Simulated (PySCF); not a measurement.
C₂HF₂O₂ (SMILES O=C(O)[C](F)F), doublet, geometry from GFN2-xTB.

The PySCF input:
```python
from pyscf import gto, scf, dft

mol = gto.Mole()
mol.atom = '''
    O     1.009084    1.501552    0.035435
    C     0.711607    0.326328    0.040603
    O     1.602559   -0.678309    0.121562
    C    -0.634841   -0.161430   -0.038988
    F    -1.680966    0.626445   -0.125696
    F    -0.969480   -1.433201   -0.034245
    H     2.500271   -0.314525    0.173805
'''
mol.basis = '6-31g'
mol.charge = 0
mol.spin = 1
mol.verbose = 4
mol.build()

mf = dft.UKS(mol)
mf.xc = 'o3lyp'
mf.kernel()
```

Q: What is the computed <S^2> (O3LYP/6-31G in PySCF)?

A: 0.756

Q: Predict the HOMO energy from O3LYP/6-31G.

A: -6.07 eV

Q: Estimate the number of basis functions that O3LYP/6-31G returns for this input.

A: 56

Q: Estimate the Mulliken (on the basis functions themselves) charges in atom order that O3LYP/6-31G returns for this input.

A: O1 -0.39, C2 0.42, O3 -0.55, C4 0.59, F5 -0.23, F6 -0.23, H7 0.40

Q: What nuclear repulsion energy does O3LYP/6-31G give?

A: 237.1100 Eh

Q: Give the dipole moment at the level O3LYP/6-31G.

A: 1.54 D

These values belong to the state on which the SCF converged, which isn't shown to be the lowest.
